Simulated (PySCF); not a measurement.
**Two-component Hartree-Fock for Pu(58+) (plutonium, charge +58)**

Start: [Kr]. Calculated with PySCF 2.14 in an uncontracted even-tempered set (16 s from 9.9 bohr⁻², ratio 2.8; 14 p from 13 bohr⁻², ratio 2.8; 8 d from 23 bohr⁻², ratio 2.8; 4 f from 58 bohr⁻², ratio 3): generalised Hartree-Fock with the X2C-1e Hamiltonian and a Gaussian nucleus; one run each with spin-orbit coupling (SO) switched off, then screened by Boettger's factors.

| spinor shell | electrons | ε, spin-free (eV) | ε, screened SO (eV) | weight of nominal j (screened SO) | rms radius, screened SO (bohr) |
| --- | --- | --- | --- | --- | --- |
| 1s1/2 | 2 | -125943.3 | -125851.6 | 1.000 | 0.0148 |
| 2s1/2 | 2 | -26637.7 | -26607.8 | 1.000 | 0.0598 |
| 2p1/2 | 2 | -22617.8 | -25779.1 | 1.000 | 0.0500 |
| 2p3/2 | 4 | -22617.8 | -21509.6 | 1.000 | 0.0598 |
| 3s1/2 | 2 | -9209.0 | -9198.4 | 1.000 | 0.151 |
| 3p1/2 | 2 | -8071.8 | -8833.8 | 1.000 | 0.143 |
| 3d3/2 | 4 | -7121.0 | -7242.4 | 1.000 | 0.139 |
| 3d5/2 | 6 | -7121.0 | -7032.7 | 1.000 | 0.144 |
| 4s1/2 | 2 | -4332.6 | -4329.0 | 1.000 | 0.317 |
| 4p1/2 | 2 | -3920.9 | -4170.6 | 1.000 | 0.307 |
| 4p3/2 | 4 | -3920.9 | -3828.8 | 1.000 | 0.332 |

Q: Where does 3p3/2 lie, and what is the 3p spin-orbit splitting (screened SO)?

A: At -7794.5 eV, 1039.3 eV above 3p1/2.

| quantity | spin-free | screened SO |
| --- | --- | --- |
| E (hartree) | -26842.79399 | -26941.53724 |
| M_J | 0 | 0 |
| ⟨J²⟩ | 0.000 | 0.000 |
| ⟨L²⟩ | 0.000 | 0.235 |
| ⟨S²⟩ | 0.000 | 0.235 |

Breit and QED terms are absent; they matter most for the inner s and p1/2 levels.

Densities and radii are taken from the X2C orbitals without a picture-change correction, which distorts them close to the nucleus.

Without spin-orbit coupling the j labels of p, d and f shells carry no meaning; the spin-free column gives the mean over the occupied spinors of each nl shell.
